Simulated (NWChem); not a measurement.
```json
[
 {"": "A", "SMILES": "[CH3][Ge]([CH3])([CH3])[CH3]", "formula": "C4H12Ge", "geometry optimised at": "B3LYP/6-31G* (spherical d)"},
 {"": "B", "SMILES": "F[SiH]", "formula": "SiHF, singlet", "geometry optimised at": "PBE-D3(BJ)/def2-SVP"},
 {"": "C", "SMILES": "[CH3][Bi]([CH3])[CH3]", "formula": "C3H9Bi", "geometry optimised at": "PBE0/def2-SVP"},
 {"": "D", "SMILES": "[NH2][Al]([NH2])[Cl]", "formula": "AlN2H4Cl", "geometry optimised at": "PBE0/def2-SVP"}
]
```

### Question
Rank by dipole moment, lowest first, as NWChem gives it at BHandHLYP/def2-SVP; def2 core potentials past Kr. Flexible species stand in one conformer each, which need not be the lowest.

### Answer
A (0.00 D), C (0.28 D), B (1.30 D), D (2.67 D)
